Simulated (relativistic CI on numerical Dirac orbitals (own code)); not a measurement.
# Line list: Electric-dipole lines, Lr¹⁰¹⁺

Computed by Dirac-Coulomb-Breit CI, orbitals from a KLI potential per configuration, QED by a radiative potential, unscaled Slater integrals (own radial code, finite nucleus).

Configurations in the expansion: 1s², 1s2s, 1s2p, 1s3s, 1s3p, 1s3d, 1s4s, 1s4p, 1s4d, 1s4f, 1s5s, 1s5p, 1s5d, 1s5f, 1s5g, 1s6s, 1s6p, 1s6d, 2s². Levels of other configurations are missing.

```tsv
λ vac (nm)	Lower	Upper	A (s⁻¹)	gf	Branching (%)
0.04436	1s2p ³P°1 [3]	1s3d ³D2 [13]	7.29e+15	1.07e+00	81.0
0.05974	1s2p ³P°2 [6]	1s3d ³D3 [16]	6.83e+15	2.56e+00	98.1
0.05993	1s2p ¹P°1 [7]	1s3d ¹D2 [17]	6.13e+15	1.65e+00	82.9
0.15770	1s2s ³S1 [2]	1s2p ³P°2 [6]	3.36e+14	6.26e-01	38.4
0.16551	1s3p ³P°2 [12]	1s4d ³D3 [27]	7.45e+14	2.14e+00	24.6
0.16564	1s3d ³D2 [13]	1s4f ³F°3 [26]	1.49e+15	4.29e+00	89.5
0.16585	1s3d ³D1 [14]	1s4f ³F°2 [28]	1.34e+15	2.76e+00	80.6
0.17576	1s3d ³D3 [16]	1s4f ³F°4 [30]	1.48e+15	6.18e+00	95.5
0.17589	1s3d ¹D2 [17]	1s4f ¹F°3 [31]	1.41e+15	4.58e+00	91.0
0.35592	1s4p ³P°2 [22]	1s5d ³D3 [41]	1.51e+14	2.01e+00	9.5
0.35620	1s4d ³D2 [23]	1s5f ³F°3 [40]	2.66e+14	3.54e+00	30.3
0.35660	1s4d ³D1 [24]	1s5f ³F°2 [42]	2.39e+14	2.28e+00	27.3
0.37497	1s4f ³F°3 [26]	1s5g ³G4 [44]	4.57e+14	8.67e+00	93.8
0.37499	1s4d ³D3 [27]	1s5f ³F°4 [45]	2.79e+14	5.30e+00	34.3
0.37513	1s4f ³F°2 [28]	1s5g ³G3 [46]	4.35e+14	6.43e+00	89.3
0.37524	1s4d ¹D2 [29]	1s5f ¹F°3 [47]	2.66e+14	3.93e+00	32.6
0.38367	1s4f ³F°4 [30]	1s5g ³G5 [48]	4.59e+14	1.11e+01	97.1
0.38379	1s4f ¹F°3 [31]	1s5g ¹G4 [49]	4.46e+14	8.87e+00	94.4
0.53069	1s3s ³S1 [8]	1s3p ³P°2 [12]	5.50e+13	1.16e+00	3.1
1.2818	1s4s ³S1 [18]	1s4p ³P°2 [22]	1.34e+13	1.65e+00	1.2
```

Terms are leading LS components. Brackets give the number of a level in order of energy, since labels repeat. The list gives strong lines, with weight on those to low levels, without lines whose two gauges differ by over a factor of 2.5, among the lowest 59 of 60 levels, so that lines to higher ones, which can be the strongest, are missing. Levels whose partners in the same complex of configurations lie outside the list can be far off, and so can their lines. Rates are taken at the computed energies, electric ones in the length gauge.

At this charge energies of transitions that change n are usually good to better than 1 %, and those within a shell (Δn = 0) to a few per cent.

LS names give the leading component of a level, which can be under half, so a name can repeat, a term be missing and a line seem to break the LS rules.

Run time: a run of the calculation behind this took 1.5 s of wall time on one thread (processor not recorded).
